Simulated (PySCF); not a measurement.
PySCF input for B(Et)(OH)2 (C2H7BO2), SMILES CCB(O)O, r2SCAN/def2-TZVP. Coordinates come from a PBE0-D3(BJ)/def2-SVP optimisation. One conformer was computed; it need not be the lowest.

```python
import numpy as np
from pyscf import gto, scf, dft, lo
from pyscf.data import radii
from pyscf.prop.polarizability import rks as pol

mol = gto.M(
    atom='''
    B     0.00162815    0.59428548    0.00000000
    C     0.77214337   -0.78554474    0.00000000
    C    -0.11132768   -2.02639735   -0.00000000
    H     1.45056229   -0.79688456    0.87440112
    H     1.45056229   -0.79688456   -0.87440112
    H    -0.76846633   -2.04558987   -0.88251696
    H    -0.76846633   -2.04558987    0.88251696
    H     0.47849558   -2.95618480    0.00000001
    O    -1.35727966    0.60842841    0.00000000
    H    -1.69691394    1.51060365   -0.00000000
    O     0.64245808    1.80510750   -0.00000000
    H     1.59976422    1.72246790   -0.00000000
    ''',
    basis='def2-TZVP',
    charge=0,
    spin=0,
    symmetry=True,
    max_memory=1600,
    verbose=4,
)
mf = dft.RKS(mol, xc='r2scan').density_fit(auxbasis='def2-universal-jkfit')
mf.grids.level = 4
mf.conv_tol = 1e-10
mf.max_cycle = 100
mf.kernel()
mf.analyze()

# [left out here: the lines that compute and print the populations, bond orders and multipoles]
```

Program output:

```
PySCF version 2.14.0

[INPUT] verbose = 4
[INPUT] num. atoms = 12
[INPUT] num. electrons = 40
[INPUT] charge = 0
[INPUT] spin (= nelec alpha-beta = 2S) = 0
[INPUT] symmetry True subgroup None
[INPUT] Mole.unit = angstrom
[INPUT] Symbol           X                Y                Z      unit          X                Y                Z       unit  Magmom
[INPUT]  1 B      0.001628150000   0.594285480000   0.000000000000 AA    0.003076757590   1.123036797006   0.000000000000 Bohr   0.0
[INPUT]  2 C      0.772143370000  -0.785544740000   0.000000000000 AA    1.459139498199  -1.484464417193   0.000000000000 Bohr   0.0
[INPUT]  3 C     -0.111327680000  -2.026397350000   0.000000000000 AA   -0.210378825283  -3.829336011044   0.000000000000 Bohr   0.0
[INPUT]  4 H      1.450562290000  -0.796884560000   0.874401120000 AA    2.741165454722  -1.505893571295   1.652378639813 Bohr   0.0
[INPUT]  5 H      1.450562290000  -0.796884560000  -0.874401120000 AA    2.741165454722  -1.505893571295  -1.652378639813 Bohr   0.0
[INPUT]  6 H     -0.768466330000  -2.045589870000  -0.882516960000 AA   -1.452190899650  -3.865604617485  -1.667715354684 Bohr   0.0
[INPUT]  7 H     -0.768466330000  -2.045589870000   0.882516960000 AA   -1.452190899650  -3.865604617485   1.667715354684 Bohr   0.0
[INPUT]  8 H      0.478495580000  -2.956184800000   0.000000010000 AA    0.904225598015  -5.586379645602   0.000000018897 Bohr   0.0
[INPUT]  9 O     -1.357279660000   0.608428410000   0.000000000000 AA   -2.564886831843   1.149763061305   0.000000000000 Bohr   0.0
[INPUT] 10 H     -1.696913940000   1.510603650000   0.000000000000 AA   -3.206702603557   2.854627181268   0.000000000000 Bohr   0.0
[INPUT] 11 O      0.642458080000   1.805107500000   0.000000000000 AA    1.214069817714   3.411158800398   0.000000000000 Bohr   0.0
[INPUT] 12 H      1.599764220000   1.722467900000   0.000000000000 AA    3.023116239678   3.254992589355   0.000000000000 Bohr   0.0

nuclear repulsion = 170.620227572577
[...]
MO #164 (A" #54), energy= 4.46779441234735 occ= 0
MO #165 (A" #55), energy= 4.56874821236962 occ= 0
MO #166 (A' #111), energy= 4.63904666901281 occ= 0
MO #167 (A' #112), energy= 4.66196831079278 occ= 0
MO #168 (A' #113), energy= 4.91023118623903 occ= 0
MO #169 (A" #56), energy= 5.26552599293623 occ= 0
MO #170 (A" #57), energy= 5.35398612073681 occ= 0
MO #171 (A' #114), energy= 5.39759828408418 occ= 0
MO #172 (A" #58), energy= 5.49344650321033 occ= 0
MO #173 (A' #115), energy= 5.51442386214146 occ= 0
MO #174 (A" #59), energy= 5.55771450868997 occ= 0
MO #175 (A' #116), energy= 5.69816508197512 occ= 0
MO #176 (A" #60), energy= 5.70544869743763 occ= 0
MO #177 (A' #117), energy= 5.72881409617228 occ= 0
MO #178 (A" #61), energy= 5.83234322749572 occ= 0
MO #179 (A' #118), energy= 5.90915713577747 occ= 0
MO #180 (A' #119), energy= 6.35704507945369 occ= 0
MO #181 (A' #120), energy= 6.40410101616833 occ= 0
MO #182 (A' #121), energy= 6.4414402519761 occ= 0
MO #183 (A" #62), energy= 6.47599763098161 occ= 0
MO #184 (A" #63), energy= 6.58007602276989 occ= 0
MO #185 (A" #64), energy= 6.76584993087607 occ= 0
MO #186 (A' #122), energy= 6.81724214757774 occ= 0
MO #187 (A" #65), energy= 6.8396120221799 occ= 0
MO #188 (A' #123), energy= 6.85342477122859 occ= 0
MO #189 (A' #124), energy= 6.95768482686825 occ= 0
MO #190 (A' #125), energy= 7.03679105239286 occ= 0
MO #191 (A' #126), energy= 7.35179066883289 occ= 0
MO #192 (A' #127), energy= 7.45377919330721 occ= 0
MO #193 (A' #128), energy= 15.9029168979501 occ= 0
MO #194 (A' #129), energy= 22.3418105553853 occ= 0
MO #195 (A' #130), energy= 22.4558218198636 occ= 0
MO #196 (A' #131), energy= 43.5420999672439 occ= 0
MO #197 (A' #132), energy= 43.6580911090028 occ= 0
 ** Mulliken pop on meta-lowdin orthogonal AOs  **
 ** Mulliken pop  **
pop of  0 B 1s            1.99969
pop of  0 B 2s            0.68354
pop of  0 B 3s            0.00585
pop of  0 B 4s            0.00039
pop of  0 B 5s            0.00114
pop of  0 B 2px           0.63126
pop of  0 B 2py           0.70010
pop of  0 B 2pz           0.46589
pop of  0 B 3px           0.01063
pop of  0 B 3py           0.01351
pop of  0 B 3pz           0.00260
pop of  0 B 4px           0.00255
pop of  0 B 4py           0.00144
pop of  0 B 4pz           0.00020
pop of  0 B 3dxy          0.00275
pop of  0 B 3dyz          0.00175
pop of  0 B 3dz^2         0.00112
pop of  0 B 3dxz          0.00530
pop of  0 B 3dx2-y2       0.00241
pop of  0 B 4dxy          0.00068
pop of  0 B 4dyz          0.00021
pop of  0 B 4dz^2         0.00017
pop of  0 B 4dxz          0.00009
pop of  0 B 4dx2-y2       0.00107
pop of  0 B 4f-3          0.00022
pop of  0 B 4f-2          0.00011
pop of  0 B 4f-1          0.00059
pop of  0 B 4f+0          0.00062
pop of  0 B 4f+1          0.00080
pop of  0 B 4f+2          0.00009
pop of  0 B 4f+3          0.00048
pop of  1 C 1s            1.99991
pop of  1 C 2s            1.01966
pop of  1 C 3s            0.00187
pop of  1 C 4s            0.00094
pop of  1 C 5s            0.00003
pop of  1 C 2px           1.10460
pop of  1 C 2py           1.10780
pop of  1 C 2pz           1.09398
pop of  1 C 3px           0.00192
pop of  1 C 3py           0.00153
pop of  1 C 3pz           0.00178
pop of  1 C 4px           0.00055
pop of  1 C 4py           0.00030
pop of  1 C 4pz           0.00034
pop of  1 C 3dxy          0.00070
pop of  1 C 3dyz          0.00020
pop of  1 C 3dz^2         0.00051
pop of  1 C 3dxz          0.00097
pop of  1 C 3dx2-y2       0.00055
pop of  1 C 4dxy          0.00021
pop of  1 C 4dyz          0.00015
pop of  1 C 4dz^2         0.00019
pop of  1 C 4dxz          0.00037
pop of  1 C 4dx2-y2       0.00037
pop of  1 C 4f-3          0.00005
pop of  1 C 4f-2          0.00001
pop of  1 C 4f-1          0.00002
pop of  1 C 4f+0          0.00003
pop of  1 C 4f+1          0.00116
pop of  1 C 4f+2          0.00009
pop of  1 C 4f+3          0.00068
pop of  2 C 1s            1.99990
pop of  2 C 2s            1.03525
pop of  2 C 3s            0.00227
pop of  2 C 4s            0.00088
pop of  2 C 5s            0.00002
pop of  2 C 2px           1.09050
pop of  2 C 2py           1.05260
pop of  2 C 2pz           1.13165
pop of  2 C 3px           0.00228
pop of  2 C 3py           0.00292
pop of  2 C 3pz           0.00173
pop of  2 C 4px           0.00032
pop of  2 C 4py           0.00046
pop of  2 C 4pz           0.00024
pop of  2 C 3dxy          0.00113
pop of  2 C 3dyz          0.00008
pop of  2 C 3dz^2         0.00084
pop of  2 C 3dxz          0.00106
pop of  2 C 3dx2-y2       0.00040
pop of  2 C 4dxy          0.00028
pop of  2 C 4dyz          0.00007
pop of  2 C 4dz^2         0.00014
pop of  2 C 4dxz          0.00031
pop of  2 C 4dx2-y2       0.00020
pop of  2 C 4f-3          0.00001
pop of  2 C 4f-2          0.00001
pop of  2 C 4f-1          0.00002
pop of  2 C 4f+0          0.00001
pop of  2 C 4f+1          0.00125
pop of  2 C 4f+2          0.00005
pop of  2 C 4f+3          0.00069
pop of  3 H 1s            0.87802
pop of  3 H 2s            0.00370
pop of  3 H 3s            0.00201
pop of  3 H 2px           0.00033
pop of  3 H 2py           0.00016
pop of  3 H 2pz           0.00042
pop of  4 H 1s            0.87802
pop of  4 H 2s            0.00370
pop of  4 H 3s            0.00201
pop of  4 H 2px           0.00033
pop of  4 H 2py           0.00016
pop of  4 H 2pz           0.00042
pop of  5 H 1s            0.87916
pop of  5 H 2s            0.00388
pop of  5 H 3s            0.00216
pop of  5 H 2px           0.00033
pop of  5 H 2py           0.00009
pop of  5 H 2pz           0.00040
pop of  6 H 1s            0.87916
pop of  6 H 2s            0.00388
pop of  6 H 3s            0.00216
pop of  6 H 2px           0.00033
pop of  6 H 2py           0.00009
pop of  6 H 2pz           0.00040
pop of  7 H 1s            0.88690
pop of  7 H 2s            0.00375
pop of  7 H 3s            0.00202
pop of  7 H 2px           0.00023
pop of  7 H 2py           0.00053
pop of  7 H 2pz           0.00009
pop of  8 O 1s            1.99995
pop of  8 O 2s            1.57852
pop of  8 O 3s            0.00321
pop of  8 O 4s            0.00098
pop of  8 O 5s            0.00003
pop of  8 O 2px           1.59041
pop of  8 O 2py           1.55322
pop of  8 O 2pz           1.77214
pop of  8 O 3px           0.00416
pop of  8 O 3py           0.00408
pop of  8 O 3pz           0.00190
pop of  8 O 4px           0.00033
pop of  8 O 4py           0.00069
pop of  8 O 4pz           0.00037
pop of  8 O 3dxy          0.00138
pop of  8 O 3dyz          0.00114
pop of  8 O 3dz^2         0.00307
pop of  8 O 3dxz          0.00099
pop of  8 O 3dx2-y2       0.00418
pop of  8 O 4dxy          0.00009
pop of  8 O 4dyz          0.00007
pop of  8 O 4dz^2         0.00034
pop of  8 O 4dxz          0.00007
pop of  8 O 4dx2-y2       0.00022
pop of  8 O 4f-3          0.00006
pop of  8 O 4f-2          0.00003
pop of  8 O 4f-1          0.00024
pop of  8 O 4f+0          0.00014
pop of  8 O 4f+1          0.00019
pop of  8 O 4f+2          0.00001
pop of  8 O 4f+3          0.00056
pop of  9 H 1s            0.63171
pop of  9 H 2s            0.00802
pop of  9 H 3s            0.00595
pop of  9 H 2px           0.00090
pop of  9 H 2py           0.00090
pop of  9 H 2pz           0.00153
pop of  10 O 1s           1.99995
pop of  10 O 2s           1.57920
pop of  10 O 3s           0.00340
pop of  10 O 4s           0.00103
pop of  10 O 5s           0.00003
pop of  10 O 2px          1.41602
pop of  10 O 2py          1.72789
pop of  10 O 2pz          1.78993
pop of  10 O 3px          0.00507
pop of  10 O 3py          0.00354
pop of  10 O 3pz          0.00227
pop of  10 O 4px          0.00037
pop of  10 O 4py          0.00046
pop of  10 O 4pz          0.00037
pop of  10 O 3dxy         0.00218
pop of  10 O 3dyz         0.00172
pop of  10 O 3dz^2        0.00295
pop of  10 O 3dxz         0.00036
pop of  10 O 3dx2-y2      0.00325
pop of  10 O 4dxy         0.00018
pop of  10 O 4dyz         0.00011
pop of  10 O 4dz^2        0.00034
pop of  10 O 4dxz         0.00003
pop of  10 O 4dx2-y2      0.00015
pop of  10 O 4f-3         0.00004
pop of  10 O 4f-2         0.00003
pop of  10 O 4f-1         0.00017
pop of  10 O 4f+0         0.00014
pop of  10 O 4f+1         0.00025
pop of  10 O 4f+2         0.00001
pop of  10 O 4f+3         0.00059
pop of  11 H 1s           0.62847
pop of  11 H 2s           0.00732
pop of  11 H 3s           0.00591
pop of  11 H 2px          0.00071
pop of  11 H 2py          0.00108
pop of  11 H 2pz          0.00168
 [note: PySCF takes these on meta-Lowdin orbitals]
 ** Mulliken atomic charges  **
charge of    0B =      0.46277
charge of    1C =     -0.34146
charge of    2C =     -0.32755
charge of    3H =      0.11537
charge of    4H =      0.11537
charge of    5H =      0.11398
charge of    6H =      0.11398
charge of    7H =      0.10649
charge of    8O =     -0.52278
charge of    9H =      0.35099
charge of   10O =     -0.54199
charge of   11H =      0.35483
Dipole moment(X, Y, Z, Debye):  1.34075,  0.57295,  0.00000
Mulliken charges [ 0.3423 -0.3071 -0.2916  0.0971  0.0971  0.1059  0.1059  0.0972 -0.4423
  0.3197 -0.4466  0.3224] spin [0. 0. 0. 0. 0. 0. 0. 0. 0. 0. 0. 0.]
lowdin charges [-0.9234 -0.2487 -0.2971  0.1586  0.1586  0.1242  0.1242  0.1132  0.199
  0.2116  0.172   0.2079] spin [0. 0. 0. 0. 0. 0. 0. 0. 0. 0. 0. 0.]
meta_lowdin charges [ 0.4628 -0.3415 -0.3275  0.1154  0.1154  0.114   0.114   0.1065 -0.5228
  0.351  -0.542   0.3548] spin [0. 0. 0. 0. 0. 0. 0. 0. 0. 0. 0. 0.]
IAO charges [ 0.5341 -0.4417 -0.4103  0.1449  0.1449  0.1429  0.1429  0.1356 -0.5596
  0.3698 -0.5779  0.3745] spin [0. 0. 0. 0. 0. 0. 0. 0. 0. 0. 0. 0.]
bond order B1-C2: Mayer 1.016, Wiberg (Lowdin) 1.207
bond order B1-C3: Mayer 0.009, Wiberg (Lowdin) 0.193
bond order C2-C3: Mayer 0.972, Wiberg (Lowdin) 1.279
bond order B1-H4: Mayer 0.021, Wiberg (Lowdin) 0.126
bond order C2-H4: Mayer 0.942, Wiberg (Lowdin) 0.803
bond order B1-H5: Mayer 0.021, Wiberg (Lowdin) 0.126
bond order C2-H5: Mayer 0.942, Wiberg (Lowdin) 0.803
bond order C3-H6: Mayer 0.978, Wiberg (Lowdin) 0.902
bond order C3-H7: Mayer 0.978, Wiberg (Lowdin) 0.902
bond order C3-H8: Mayer 0.973, Wiberg (Lowdin) 0.910
bond order B1-O9: Mayer 1.320, Wiberg (Lowdin) 1.986
bond order C2-O9: Mayer -0.013, Wiberg (Lowdin) 0.101
bond order B1-H10: Mayer 0.026, Wiberg (Lowdin) 0.153
bond order O9-H10: Mayer 0.874, Wiberg (Lowdin) 0.939
bond order B1-O11: Mayer 1.290, Wiberg (Lowdin) 1.960
bond order C2-O11: Mayer -0.022, Wiberg (Lowdin) 0.105
bond order O9-O11: Mayer 0.009, Wiberg (Lowdin) 0.107
bond order B1-H12: Mayer 0.024, Wiberg (Lowdin) 0.146
bond order O11-H12: Mayer 0.881, Wiberg (Lowdin) 0.951
dipole / D [1.3408 0.573  0.    ] traceless quadrupole (Buckingham) / D A [[ 3.6505 -1.4817  0.    ]
 [-1.4817 -2.4241 -0.    ]
 [ 0.     -0.     -1.2264]]
ESP charges [ 0.545   0.1102 -0.337  -0.0289 -0.0289  0.0942  0.0942  0.0689 -0.6939
  0.4619 -0.676   0.3902]
Isotropic polarizability 46.3183080118
Polarizability anisotropy 12.2671435605
```

The calculation finished and met its thresholds.

Cost: very roughly 4 core-minutes.
